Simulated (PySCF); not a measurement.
Two species compared at the same levels of theory.

First species: C₁₁H₁₂.
SMILES with atom numbers: `[CH3:1][CH2:2][C:3]1=[CH:4][CH2:5][c:6]2[cH:7][cH:8][cH:9][cH:10][c:11]21` (hydrogens: H12, H13, H14 on C1; H15, H16 on C2; H17 on C4; H18, H19 on C5; H20 on C7; H21 on C8; H22 on C9; H23 on C10)

Second species: ZrF4(dth), C4H10F4S2Zr (singlet state).
Structure used (PBE0-D3(BJ)/def2-SVP), in Å, numbered top down from 1:
```
atom  x, y, z in Å
Zr1   -1.5929   -1.6030    0.0213
F2    -1.1434   -1.1404    1.8607
F3    -1.1498   -1.1774   -1.8283
S4     1.2554   -1.2709    0.1134
C5     1.8098   -1.4035   -1.5966
C6     1.3885    0.5119    0.4134
C7     0.4837    1.3998   -0.4219
S8    -1.2953    1.2437   -0.1101
C9    -1.4265    1.8130    1.5955
H10    2.8116   -0.9652   -1.7064
H11    1.8631   -2.4797   -1.8104
H12    1.0806   -0.9521   -2.2815
H13    2.4413    0.7968    0.2540
H14    1.1845    0.6258    1.4885
H15    0.5933    1.1905   -1.4965
H16    0.7548    2.4572   -0.2705
H17   -0.9528    1.1017    2.2839
H18   -2.5020    1.8432    1.8171
H19   -1.0111    2.8259    1.6906
F20   -3.4824   -1.3086    0.0468
F21   -1.2972   -3.4927    0.0077
```

Levels: CAM-B3LYP/def2-SVPD for HOMO energy, LUMO energy, HOMO–LUMO gap and static isotropic polarisability; TDDFT CAM-B3LYP/def2-SVPD for lowest singlet excitation; TDA CAM-B3LYP/def2-SVPD for lowest triplet excitation (Tamm–Dancoff). Geometries: PBE0-D3(BJ)/def2-SVP. Each structure is a single optimised conformer of the isolated species (atoms past krypton carry core potentials, spin–orbit coupling is left out). Electronic properties by PySCF.

Dipoles, sizes and rotational constants follow the conformer. The torsions of the flexible species, by atom-mapped SMILES:
- `[CH3:1][CH2:2][C:3]1=[CH:4][CH2:5][c:6]2[cH:7][cH:8][cH:9][cH:10][c:11]21`: C1–C2–C3–C4 -105°

```json
{"property": "HOMO energy", "column X": "-9.25 eV", "column Y": "-7.37 eV"}
{"property": "LUMO energy", "column X": "0.23 eV", "column Y": "0.41 eV"}
{"property": "HOMO–LUMO gap", "column X": "9.48 eV", "column Y": "7.78 eV"}
{"property": "lowest singlet excitation", "column X": "6.20 eV", "column Y": "5.00 eV"}
{"property": "lowest triplet excitation (Tamm–Dancoff)", "column X": "5.77 eV", "column Y": "3.32 eV"}
{"property": "static isotropic polarisability", "column X": "123.0 au", "column Y": "125.9 au"}
```

Question: Which column belongs to which species?

Answer: Column X is the second species and column Y the first. The first has 23 atoms and 78 electrons, the second 21 and 142.

Question: How does each property change from the first species to the second?

Answer: HOMO energy -1.88 eV; LUMO energy -0.18 eV; HOMO–LUMO gap +1.70 eV; lowest singlet excitation +1.20 eV; lowest triplet excitation (Tamm–Dancoff) +2.45 eV; static isotropic polarisability -2.9 au.

On the first: The principal polarisabilities are 81.4, 140.4 and 155.7 au; their mean is the isotropic value. The polarisability is 18.65 Å³ as a volume (1 au = 0.148185 Å³), or 1.61 au for each of the 78 electrons.

On the second: The principal polarisabilities are 106.3, 125.1 and 137.8 au; their mean is the isotropic value. S1 lies 3.28 eV below the HOMO–LUMO gap. Atoms past krypton carry effective core potentials; spin–orbit coupling is left out.

Time and hardware: of two timed runs behind this (TDDFT CAM-B3LYP/def2-SVPD; inputs of 21 to 23 atoms), the shorter took 1.7 min of wall time and the longer 2.9 min, on 1 to 2 threads of Arm Neoverse V1 or Intel Xeon 6975P-C. The hosts were shared, so the times are rough.
